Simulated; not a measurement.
trans-[VBr2(ox)2]2- (VC4Br2O8²⁻). Charge -2, multiplicity 2. Geometry PBE-D4/def2-SVP, basis def2-TZVP.

```csv
run,HOMO (eV),LUMO (eV)
A,1.72,2.09
B,0.90,1.79
C,1.67,1.97
D,-0.79,2.57
```

Single mean-field runs in def2-TZVP are fitted with def2-universal-jkfit. A multiply charged anion in the gas phase is held together partly by the finite basis. Another isomer (doublet) lies 0.12 eV lower at PBE0-D4/def2-TZVP; other spin states weren't run for this one.

HOMO and LUMO are taken over both spins.

Question: The runs used BLYP, PBE, PBE0, r2SCAN. Estimate which is which.

Answer: A BLYP (0 % exact exchange); B r2SCAN (0 % exact exchange); C PBE (0 % exact exchange); D PBE0 (25 % exact exchange). Exact exchange lowers occupied and raises empty levels; among semilocal functionals meta-GGAs tend to open the gap a little, and such runs are hard to tell apart. The gap grows from 0.30 eV (PBE) to 3.36 eV (PBE0). At BLYP-D4/def2-TZVP, r2SCAN-D4/def2-TZVP, PBE-D4/def2-TZVP the highest occupied level of the charge -2 doublet lies above zero (up to 1.72 eV). The electron is either unbound and held by the finite basis, or the level is raised by self-interaction error.

Wall times with 15 atoms in the input: PBE-D4/def2-TZVP single point, 12 s; PBE0-D4/def2-TZVP single point, 12 s; BLYP-D4/def2-TZVP single point, 15 s; r2SCAN-D4/def2-TZVP single point, 16 s. They ran on one NVIDIA H100 GPU, with 2 threads of AMD EPYC 7R13. This isn't a like-for-like benchmark. The hosts and some GPUs were shared with other jobs. The program was a development build.
